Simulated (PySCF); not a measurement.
# Core-level binding energies of Al(AsMe3)F3

Species: Al(AsMe3)F3, C3H9AlAsF3.
Structure used (PBE0-D3(BJ)/def2-SVP), in Å, numbered top down from 1:
```
atom  x, y, z in Å
Al1    0.0292    0.2236   -2.4777
As2    0.0199   -0.0544    0.0040
C3     0.7793    1.4851    0.8888
C4    -1.7600   -0.1766    0.7455
C5     0.9576   -1.5543    0.7796
H6     0.6813    1.4055    1.9804
H7     0.2551    2.3800    0.5262
H8     1.8398    1.5663    0.6125
H9    -2.3327    0.7022    0.4184
H10   -2.2472   -1.0788    0.3507
H11   -1.7278   -0.2174    1.8433
H12    0.5069   -2.4868    0.4131
H13    2.0061   -1.5218    0.4531
H14    0.9083   -1.5231    1.8771
F15    1.6615    0.2654   -2.8337
F16   -0.7807    1.6906   -2.5024
F17   -0.8250   -1.1061   -3.0185
```

Computed, not measured: delta-SCF UKS SCAN, pcX-2 on the ionised atom, pcseg-1 elsewhere, spin-free X2C (PySCF 2.14.0). Each binding energy is the total energy of the core-ionised species, with the hole localised on one atom, minus that of the ground state; both are solved self-consistently, so orbital relaxation is included.

Give the core binding energies atom by atom.

| atom(s) | bonded to | level | binding energy (eV) | count |
| --- | --- | --- | --- | --- |
| Al1 | 3 F and As | Al 1s | 1567.35 | 1 |
| F15/F16/F17 | Al | F 1s | 690.90 | 3 |
| C3/C4/C5 | 3 H and As | C 1s | 291.37 | 3 |

Which photon energy gives electrons from F 1s of F15/F16/F17 a kinetic energy of 100 eV, and what is their de Broglie wavelength?

hν = 690.90 + 100 = 790.90 eV, recoil neglected; λ = 12.264 Å/√(E/eV) = 1.23 Å.

Which effective nuclear charge Zeff reproduces each element's mean 1s value in the hydrogen-like formula E = 13.606 eV × Zeff²?

C (Z = 6): mean 291.4 eV, Zeff = 4.63, Z − Zeff = 1.37; F (Z = 9): mean 690.9 eV, Zeff = 7.13, Z − Zeff = 1.87; Al (Z = 13): mean 1567.3 eV, Zeff = 10.73, Z − Zeff = 2.27. Means run over the listed sites, weighted by atom count.

One atom of each set of topologically equivalent atoms was ionised and stands for the set; in this conformer not all members are related by symmetry, and their own values weren't computed. No level of arsenic is listed. Isolated species at its PBE0-D3(BJ)/def2-SVP geometry, gas phase.

The PySCF run behind this (17 atoms in its input) took 79 s on one thread of Intel Xeon at 2.7 GHz, with a peak memory of 0.85 GiB. The host was shared with other jobs, which can slow a run.
